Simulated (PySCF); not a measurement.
Excitations are Tamm–Dancoff values on a coarser integration grid. The basis has no diffuse functions, so Rydberg states are missing or too high.

Cartesian coordinates (Å):
SMILES: C=CC(C)=O
```xyz
11

C      2.0333     0.0502    -0.1159
C      0.7886    -0.4036    -0.1040
C     -0.3661     0.5258     0.1031
C     -1.7345    -0.1047     0.0814
O     -0.2062     1.7086     0.2757
H      2.2195     1.1081     0.0276
H      2.8807    -0.6056    -0.2655
H      0.5670    -1.4557    -0.2447
H     -2.4978     0.6521     0.2379
H     -1.8933    -0.6061    -0.8758
H     -1.7994    -0.8698     0.8582
```
Charge 0, spin multiplicity 1.

### Question
What S1–T1 gap (TDA), total energy and S1 oscillator strength does B3LYP-D3(BJ)/def2-TZVP // M06-2X/def2-TZVP (PySCF) give?

### Answer

```
Property                      Result
----------------------  ------------
S1–T1 gap (TDA)              0.46 eV
total energy            -231.3446 Ha
S1 oscillator strength         0.000
```
